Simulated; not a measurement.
A set of 12 reactions (group exchange), with CCSD(T)/CBS values in kJ/mol:

| reaction | ΔE |
| --- | --- |
| `[CH3][GeH2][CH]=O` + `CBF` → `C[BH][GeH2][CH3]` + `O=CF` | 136.4 |
| `O[Si@H](F)[Si@H](O)F` + `BC` → `BC[SiH](O)F` + `O[SiH2]F` | -55.0 |
| `C[Si](F)(Cl)[O][AlH2]` + `C#N` → `C[Si](F)(Cl)C#N` + `[OH][AlH2]` | 109.5 |
| `B[SiH](C)Cl` + `OC(O)I` → `C[SiH](Cl)I` + `BC(O)O` | -150.4 |
| `OC[CH2][GaH2]` + SiH₄ → `[SiH3]C[CH2][GaH2]` + H₂O | -52.0 |
| `[CH3][AlH][C](=N)[SeH]` + `CBF` → `CB(F)[SeH]` + `[CH3][AlH][CH]=N` | -72.5 |
| `O=[CH][GeH2][Cl]` + CH₄ → `[CH3][GeH2][CH]=O` + HCl | 84.7 |
| `[CH2]1[AlH][S]1` + `CCCC` → `[CH3][Al]1[CH2][S]1` + `CCC` | -48.5 |
| `N=CB[SiH3]` + `FCCCl` → `N=CBCCF` + `[SiH3]Cl` | -186.4 |
| `Cl[BH][ZnH]` + `[CH3][Zn][F]` → `[F][Zn][CH2]BCl` + `[ZnH2]` | -58.9 |
| `OB(O)c1cccs1` + `COB(O)O` → `OB(O)OB(O)O` + `Cc1cccs1` | -146.9 |
| `C#C[O][GeH2][CH3]` + `C1=CC1` → `[CH3][GeH2][C]1=CC1` + `C#CO` | 42.1 |

Gas-phase electronic energies from the program, PBE0-D4/def2-TZVP geometries. CCSD(T)/CBS adds triple-zeta CCSD(T) − MP2 to the extrapolated MP2 energy (def2 sets, frozen cores). This one scheme is used for every species. DFT in def2-TZVPP. B3LYP here is the variant with VWN-RPA as its local correlation; programs differ in this. def2 core potentials past Kr. For Ga, Ge, I, Se outer-core shells are correlated without core-valence functions, which leaves a few kJ/mol of doubt a bond. Scalar relativity is left out up to krypton. Each species was taken in one conformer, which may not be the lowest. Close contacts that the SMILES don't draw, and that count in the energies: O···B 1.66 Å in `BC(O)O`; Ga···O 2.21 Å in `OC[CH2][GaH2]`.

Question: Give the mean, mean absolute and largest difference (level minus CCSD(T)/CBS, kJ/mol) for: PBE-D4, PBE0-D4, ωB97X-V, B2PLYP, B3LYP, HF/def2-TZVPP, MP2/def2-TZVPP, CCSD/def2-TZVPP, CCSD(T)/def2-TZVPP, HF/def2-QZVPP, MP2/def2-QZVPP, SCS-MP2/def2-QZVPP, HF/CBS(def2), MP2/CBS(def2). (Estimate.)

Answer: the program gave:
```csv
level,mean,mean absolute,largest
PBE-D4,2.2,8.2,18.0
PBE0-D4,0.1,5.0,-11.5
ωB97X-V,2.2,4.3,14.5
B2PLYP,2.8,3.9,13.8
B3LYP,5.4,6.9,18.5
HF/def2-TZVPP,6.8,12.1,33.0
MP2/def2-TZVPP,-3.2,4.3,-11.1
CCSD/def2-TZVPP,0.7,2.9,11.5
CCSD(T)/def2-TZVPP,0.3,2.3,9.4
HF/def2-QZVPP,7.0,12.4,31.3
MP2/def2-QZVPP,-3.3,4.6,-12.6
SCS-MP2/def2-QZVPP,0.3,3.1,5.2
HF/CBS(def2),7.1,12.5,31.1
MP2/CBS(def2),-3.5,4.8,-13.6
```

The largest T1 diagnostic in the set is 0.016, for `[ZnH2]` (customary mark 0.02).

CCSD(T)/CBS is a level of theory with its own doubt, and the functionals carry their triple-zeta basis error, so these figures describe this set and don't rank the functionals.

Wall-clock times of runs on species here (2 to 14 atoms): PBE-D4/def2-TZVPP single point (46 runs), 0.25 to 6 s each on 2 to 4 threads, plus one NVIDIA H100 GPU for 2 of the runs; wB97X-V/def2-TZVPP single point (46 runs), 0.5 to 16 s each on 2 to 4 threads, plus one NVIDIA H100 GPU for 2 of the runs; MP2/def2-QZVPP single point (29 runs), 3.5 to 48 s each on 2 to 4 threads, plus one NVIDIA H100 GPU for 4 of the runs; PBE0-D4/def2-TZVP vibrational analysis (37 runs), 0.8 s to 5.5 min each on 2 to 4 threads, plus one NVIDIA H100 GPU for one of the runs. They ran on various AMD EPYC, Arm Neoverse and Intel Xeon processors (where recorded). Some hosts and some GPUs were shared, and the program was a development build.
